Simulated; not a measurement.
Neutral moscovium, [Rn] 5f14 6d10 7s2 7p3. All-electron calculation, non-relativistic Kohn-Sham, exchange-only PBE, spin-polarised, spherical densities, point nucleus. Program: a radial shooting solver on a logarithmic mesh with Libxc functionals. Every spin shell is full or empty, so the densities are truly spherical. Functionals are evaluated on that one density, not self-consistently. Rank these exchange functionals by their error against the exact value of the orbitals, and give that value: LDA, B88, revPBE, RPBE, PW86, WC, AM05, SOGGA, B86b, G96, EV93, MS2, Tao-Mo.

Answer. Exact: -620.386 hartree. From best to worst, with 100 (|E| - |E exact|)/|E exact| (equal figures are ties): B88 +0.01, B86b -0.07, RPBE -0.27, revPBE -0.30, G96 +0.44, PW86 -0.54, WC -0.57, EV93 -0.63, MS2 -0.72, Tao-Mo -0.85, SOGGA -1.59, AM05 -3.12, LDA -3.26.

Timing: the calculation behind this took 0.54 s of wall time on one thread (processor not recorded).
